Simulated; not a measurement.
The numbers below are computed, except where a source is named.
Species: the seaborgium ion Sg19+. Configuration: [Xe] 4f14 5d10 5f(5/2: 6, 7/2: 0) 6s1 6p(1/2: 2, 3/2: 0) (not the ground configuration). Code: a radial shooting solver on a logarithmic mesh with Libxc functionals. Model: Dirac Kohn-Sham, BLYP, spin-unpolarised, spherical densities, finite nucleus; Fermi nuclear charge, rms radius 5.97 fm (estimated from 0.836 A^(1/3) + 0.57 fm).

Unscreened Slater integrals over Kohn-Sham orbitals (cm^-1). Large and small components are both included. Empty in this configuration: 5f7/2.

\begin{tabular}{lr}
integral & value \\ \hline
F0(6p1/2,6p1/2) & 200290 \\
F0(6p1/2,5f5/2) & 224940 \\
G2(6p1/2,5f5/2) & 55434 \\
F0(6p1/2,6s1/2) & 204290 \\
G1(6p1/2,6s1/2) & 142370 \\
F0(6p1/2,5d5/2) & 231410 \\
G3(6p1/2,5d5/2) & 35624 \\
F0(6p1/2,5f7/2) & 224020 \\
G4(6p1/2,5f7/2) & 45887 \\
F0(5f5/2,5f5/2) & 275820 \\
F2(5f5/2,5f5/2) & 143190 \\
F4(5f5/2,5f5/2) & 96859 \\
F0(5f5/2,6s1/2) & 231490 \\
G3(5f5/2,6s1/2) & 55658 \\
F0(5f5/2,5d5/2) & 289890 \\
F2(5f5/2,5d5/2) & 150280 \\
F4(5f5/2,5d5/2) & 101890 \\
G1(5f5/2,5d5/2) & 186520 \\
G3(5f5/2,5d5/2) & 118890 \\
G5(5f5/2,5d5/2) & 86355 \\
F0(5f5/2,5f7/2) & 273780 \\
F2(5f5/2,5f7/2) & 142200 \\
F4(5f5/2,5f7/2) & 96193 \\
G2(5f5/2,5f7/2) & 141800 \\
G4(5f5/2,5f7/2) & 95962 \\
G6(5f5/2,5f7/2) & 71930 \\
F0(6s1/2,6s1/2) & 208660 \\
F0(6s1/2,5d5/2) & 238610 \\
G2(6s1/2,5d5/2) & 45241 \\
F0(6s1/2,5f7/2) & 230480 \\
G3(6s1/2,5f7/2) & 57440 \\
F0(5d5/2,5d5/2) & 306960 \\
F2(5d5/2,5d5/2) & 162600 \\
F4(5d5/2,5d5/2) & 111950 \\
F0(5d5/2,5f7/2) & 287470 \\
F2(5d5/2,5f7/2) & 148710 \\
F4(5d5/2,5f7/2) & 100710 \\
G1(5d5/2,5f7/2) & 184680 \\
G3(5d5/2,5f7/2) & 117560 \\
G5(5d5/2,5f7/2) & 85365 \\
F0(5f7/2,5f7/2) & 271800 \\
F2(5f7/2,5f7/2) & 141310 \\
F4(5f7/2,5f7/2) & 95626 \\
F6(5f7/2,5f7/2) & 71682 \\
\end{tabular}

Run time: the run behind this took 0.24 s of wall time on one thread (processor not recorded).
